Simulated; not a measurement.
Reaction (hydrogenolysis of a C–C bond): `CC([SiH3])[AsH2]` + H₂ → `[SiH3]C[AsH2]` + CH₄

Computed with an electronic-structure code on PBE0-D4/def2-TZVP structures; ΔE is electronic, products minus reactants. CCSD(T)/CBS is the MP2 limit (def2-TZVPP, def2-QZVPP) plus CCSD(T) − MP2 in def2-TZVPP, frozen cores. This one scheme is used for every species. DFT in def2-TZVPP. For As outer-core shells are correlated without core-valence functions, which leaves a few kJ/mol of doubt a bond. Scalar relativity is left out up to krypton.

CCSD(T)/CBS gives -75.8 kJ/mol.

(1) Another level gave -69.4 kJ/mol. Which?
A. PBE/def2-TZVPP
B. PBE-D4/def2-TZVPP
C. revPBE-D4/def2-TZVPP
D. BHLYP/def2-TZVPP

(2) What do rigid-rotor, harmonic-oscillator terms from PBE0-D4/def2-TZVP frequencies (298.15 K, 1 bar) make of the CCSD(T)/CBS value? (Estimate.)

Largest T1 diagnostic among the species: 0.011.

## Answers

(1) C. revPBE-D4 -69.4, PBE -83.6, PBE-D4 -75.9, BHLYP -95.3 kJ/mol.

(2) The calculation gave: ΔZPE = +16.8 kJ/mol, ΔH = -61.5 kJ/mol, ΔS = 26 J/(mol·K), ΔG = -69.2 kJ/mol.

Leaving LDA and LC-ωPBE aside and taking each functional with its dispersion term where it has one, the values, not all of them listed here, spread over 18.2 kJ/mol, from B97M-V to revPBE-D4. LDA lies +11.2 kJ/mol from PBE without D4. The D4 term adds +12.3 kJ/mol with B3LYP and +6.7 kJ/mol with PBE0; it sums over pairs of atoms, weighted by their polarisabilities, and B3LYP, whose exchange is more repulsive, gets the larger term.

CCSD(T)/CBS has its own doubt, a few kJ/mol and more with outer-core shells, so smaller differences from it don't rank the levels.

B3LYP here is the variant with VWN-RPA as its local correlation; programs differ in this.

Wall times of runs on species here (2 to 13 atoms): revPBE-D4/def2-TZVPP single point (4 runs), 0.1 to 3.1 s each; PBE0-D4/def2-TZVPP single point (4 runs), 0.05 to 5.5 s each; LC-wPBE/def2-TZVPP single point (2 runs), 3.8 to 4.2 s each; B97M-V/def2-TZVPP single point (4 runs), 0.15 to 16 s each; MP2/def2-QZVPP single point (2 runs), 37 to 45 s each; PBE0-D4/def2-TZVP vibrational analysis (4 runs), 0.15 s to 4.2 min each. They ran on 2 to 4 threads of Arm Neoverse V1 (where recorded). Some hosts were shared, and the program was a development build.
